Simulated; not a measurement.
Species: C$_{3}$H$_{6}$O$_{2}$, net charge 0, singlet state. 
Coordinates optimised at B3LYP-D3(BJ)/def2-TZVP:
```xyz
11

C     -1.9343     0.0872     0.3554
C     -0.7544     0.3524    -0.5673
C      0.5650    -0.0805     0.0182
O      0.7311    -0.5879     1.0962
O      1.5915     0.1712    -0.8309
H     -1.8180     0.6163     1.3009
H     -2.0216    -0.9749     0.5833
H     -2.8622     0.4170    -0.1129
H     -0.8697    -0.1616    -1.5256
H     -0.6681     1.4140    -0.8150
H      2.4015    -0.1308    -0.3911
```
Charge 0, spin multiplicity 1.

Basis-set convergence of Hartree-Fock and CCSD correlation energies (hartree) with the program. Correlated levels leave the core frozen unless marked. No spin-orbit coupling. No relativistic terms.

```json
[
 {"basis": "cc-pVDZ", "functions": "100", "E(HF)": "-266.87152", "E(corr, CCSD)": "-0.81995"},
 {"basis": "cc-pVTZ", "functions": "234", "E(HF)": "…", "E(corr, CCSD)": "…"}
]
```

Problem. What belongs in the gaps?

Solution. 
- cc-pVTZ, E(HF): -266.95107
- cc-pVTZ, E(corr, CCSD): -1.00073
